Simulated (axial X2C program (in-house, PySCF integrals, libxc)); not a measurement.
## NoH⁺: the levels of the configuration f13 s1

Computed with an in-house all-electron X2C program for linear molecules (integrals from PySCF): two-component X2C with atomic mean-field Coulomb and Gaunt terms, basis No dyall-v3z, H dyall-v3z (cores contracted in-house). Orbitals come from Hartree–Fock averaged over the configuration No f13 s1; CI then distributes these electrons over the f, s shells of No.

R = 1.906 Å (near the minimum of the configuration average).

Active spinors (ω > 0):

| shell | ω | ε (eV) | character |
| --- | --- | --- | --- |
| f | 5/2 | -27.36 | 100% No f |
| f | 3/2 | -27.24 | 100% No f |
| f | 1/2 | -26.78 | 98% No f |
| f | 7/2 | -24.81 | 100% No f |
| f | 5/2 | -24.71 | 100% No f |
| f | 3/2 | -24.62 | 100% No f |
| f | 1/2 | -24.32 | 98% No f |
| s | 1/2 | -8.99 | 58% No s, 24% No d, 13% No p |

Lowest levels of this model:

```
Ω  energy (cm⁻¹)    g∥        configuration
0              0  0.00          100% f13 s1
1            168  3.09          100% f13 s1
0            755  0.00           95% f13 s1
2           1033  5.40          100% f13 s1
1           1611  1.60          100% f13 s1
3           1809  7.70          100% f13 s1
2           2123  3.81          100% f13 s1
4           2638  9.98          100% f13 s1
3           3161  6.06          100% f13 s1
0           9892  0.00  92% f14 + 8% f13 s1
```

g∥ is the magnitude of 2⟨Lz + ge Sz⟩ for the +Ω component.

This point took 2 s on 1 thread of Arm Neoverse N1 (shared host).

There is no dynamic correlation: spin–orbit spacings and, for f shells, spacings inside one term are the most reliable numbers, splittings between terms come out too wide, and energies between configurations are not reliable, so the lowest level need not be the ground state of the molecule. At most 4 roots were kept for each Ω > 0 (twice that for Ω = 0) within 2.2 eV of the lowest, so higher up levels can be missing between those listed; levels with Ω > 0 are doubly degenerate and listed once, Ω = 0 levels singly.
